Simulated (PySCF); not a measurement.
Intended: C3H3, charge -1, singlet, at a GFN2-xTB geometry, DF-MP2/cc-pVDZ (PySCF).

PySCF was given this input:
```python
from pyscf import gto, scf, mp

mol = gto.M(
    atom='''
C     0.015184   -0.052156    0.806927
C     0.003588   -0.766783   -0.607575
C    -0.019757    0.561525   -0.527661
H     0.935761   -0.000041    1.428440
H    -0.884247   -0.033956    1.460495
H    -0.045601    1.578483   -0.919078
''',
    basis='cc-pvdz',
    charge=-1,
    spin=0,
    verbose=4,
)

mf = scf.RHF(mol)
mf = mf.density_fit(auxbasis='def2-universal-jkfit')
mf.kernel()

pt = mp.MP2(mf, frozen=[1, 2, 3])
pt.kernel()
print('E(MP2) = %.10f' % pt.e_tot)
```

It wrote (shortened):

```
PySCF version 2.14.0

[INPUT] verbose = 4
[INPUT] num. atoms = 6
[INPUT] num. electrons = 22
[INPUT] charge = -1
[INPUT] spin (= nelec alpha-beta = 2S) = 0
[INPUT] symmetry False subgroup None
[INPUT] Mole.unit = angstrom
[INPUT] Symbol           X                Y                Z      unit          X                Y                Z       unit  Magmom
[INPUT]  1 C      0.015184000000  -0.052156000000   0.806927000000 AA    0.028693601475  -0.098560555753   1.524871032517 Bohr   0.0
[INPUT]  2 C      0.003588000000  -0.766783000000  -0.607575000000 AA    0.006780337335  -1.449009866972  -1.148150350133 Bohr   0.0
[INPUT]  3 C     -0.019757000000   0.561525000000  -0.527661000000 AA   -0.037335319043   1.061128462096  -0.997134776614 Bohr   0.0
[INPUT]  4 H      0.935761000000  -0.000041000000   1.428440000000 AA    1.768332008049  -0.000077478771   2.699360385374 Bohr   0.0
[INPUT]  5 H     -0.884247000000  -0.033956000000   1.460495000000 AA   -1.670984656468  -0.064167540286   2.759935556297 Bohr   0.0
[INPUT]  6 H     -0.045601000000   1.578483000000  -0.919078000000 AA   -0.086173401006   2.982900562282  -1.736805707113 Bohr   0.0

nuclear repulsion = 56.7532192035729
number of shells = 24
number of NR pGTOs = 99
number of NR cGTOs = 57
basis = cc-pvdz
ecp = {}

******** <class 'pyscf.df.df_jk.DFRHF'> ********
method = DFRHF
initial guess = minao
damping factor = 0
level_shift factor = 0
DIIS = <class 'pyscf.scf.diis.CDIIS'>
diis_start_cycle = 1
diis_space = 8
diis_damp = 0
SCF conv_tol = 1e-09
SCF conv_tol_grad = None
SCF max_cycles = 50
direct_scf = False
Set gradient conv threshold to 3.16228e-05
Initial guess from minao.
******** <class 'pyscf.df.df.DF'> ********
auxbasis = def2-universal-jkfit
init E= -115.705155798866
  HOMO = -0.183935531750473  LUMO = 0.0755627299976589  gap/eV = 7.06131
cycle= 1 E= -115.140853815374  delta_E= 0.564  |g|= 0.334  |ddm|= 2.34
  HOMO = -0.0164944524228123  LUMO = 0.382465819838223  gap/eV = 10.85626
cycle= 2 E= -115.176841565465  delta_E= -0.036  |g|= 0.157  |ddm|= 0.678
  HOMO = -0.0736720731321872  LUMO = 0.395755722132893  gap/eV = 12.77378
cycle= 3 E= -115.183769203125  delta_E= -0.00693  |g|= 0.0458  |ddm|= 0.209
  HOMO = -0.0739912919546284  LUMO = 0.394640254686684  gap/eV = 12.75211
cycle= 4 E= -115.184815357016  delta_E= -0.00105  |g|= 0.0152  |ddm|= 0.108
  HOMO = -0.0727695231753538  LUMO = 0.395946499608481  gap/eV = 12.75441
cycle= 5 E= -115.18491670165  delta_E= -0.000101  |g|= 0.00526  |ddm|= 0.0307
  HOMO = -0.0734651021115611  LUMO = 0.395839007008438  gap/eV = 12.77042
cycle= 6 E= -115.18494900162  delta_E= -3.23e-05  |g|= 0.00248  |ddm|= 0.0217
  HOMO = -0.0737374606484522  LUMO = 0.396069792763841  gap/eV = 12.78411
cycle= 7 E= -115.18495505187  delta_E= -6.05e-06  |g|= 0.000578  |ddm|= 0.00894
  HOMO = -0.0737635096148144  LUMO = 0.396126181947298  gap/eV = 12.78635
cycle= 8 E= -115.184955450239  delta_E= -3.98e-07  |g|= 0.000169  |ddm|= 0.00211
  HOMO = -0.0737450780357265  LUMO = 0.396130889163894  gap/eV = 12.78598
cycle= 9 E= -115.184955473609  delta_E= -2.34e-08  |g|= 6.3e-05  |ddm|= 0.00049
  HOMO = -0.0737470037808583  LUMO = 0.3961317344043  gap/eV = 12.78605
cycle= 10 E= -115.184955476565  delta_E= -2.96e-09  |g|= 1.2e-05  |ddm|= 0.00021
  HOMO = -0.0737447261747644  LUMO = 0.396132353808155  gap/eV = 12.78601
cycle= 11 E= -115.184955476671  delta_E= -1.06e-10  |g|= 2.3e-06  |ddm|= 4.47e-05
  HOMO = -0.0737451782037439  LUMO = 0.396132321918056  gap/eV = 12.78602
Extra cycle  E= -115.184955476675  delta_E= -3.72e-12  |g|= 1.02e-06  |ddm|= 6.71e-06
converged SCF energy = -115.184955476675

******** <class 'pyscf.mp.dfmp2.DFRMP2'> ********
nocc = 8, nmo = 54
frozen orbitals [1, 2, 3]
E(DFRMP2) = -115.530931307845  E_corr = -0.345975831169945
E(SCS-DFRMP2) = -115.523790640691  E_corr = -0.338835164016196
E_corr(same-spin) = -0.088079807755082
E_corr(oppo-spin) = -0.257896023414863
E(MP2) = -115.5309313078
```

Question: What went wrong, and how is it mended?

Answer: The frozen orbitals were listed from 1, but PySCF counts from 0. The run ends without an error, but with the wrong result: -115.53093 Eh against -115.58897 Eh for the correct input (36.42 kcal/mol). Signs: MP2 correlation energy -0.3460 Eh in place of -0.4040 Eh. Mend: frozen=3.
```diff
-pt = mp.MP2(mf, frozen=[1, 2, 3])
+pt = mp.MP2(mf, frozen=3)
 pt.kernel()
```
